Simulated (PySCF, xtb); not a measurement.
C5H10, SMILES C[C@H]1C[C@@H]1C.

Harmonic wavenumbers (cm⁻¹) from GFN2-xTB run with xtb 6.7.1 at its own minimum, in rising order: 162, 175, 233, 280, 419, 424, 835, 846, 874, 911, 977, 988, 1058, 1088, 1103, 1124, 1126, 1180, 1185, 1248, 1311, 1407, 1415, 1428, 1488, 1496, 1497, 1500, 1508, 3010, 3011, 3018, 3019, 3032, 3032, 3038, 3046, 3086, 3097.

**Question.** What does PBE0-D3(BJ)/def2-SVP (PySCF) give at its own minimum? (Estimate from the structure and the level; the computed values follow.)

**Answer.** 203, 219, 237, 290, 414, 428, 803, 810, 854, 889, 956, 976, 1038, 1092, 1117, 1124, 1131, 1198, 1202, 1243, 1334, 1384, 1402, 1430, 1460, 1461, 1466, 1470, 1527, 3044, 3046, 3135, 3135, 3135, 3136, 3140, 3152, 3157, 3235. Paired by order, the mean absolute difference is 38 cm⁻¹ and the zero-point energies are 85.3 and 86.5 kcal/mol.
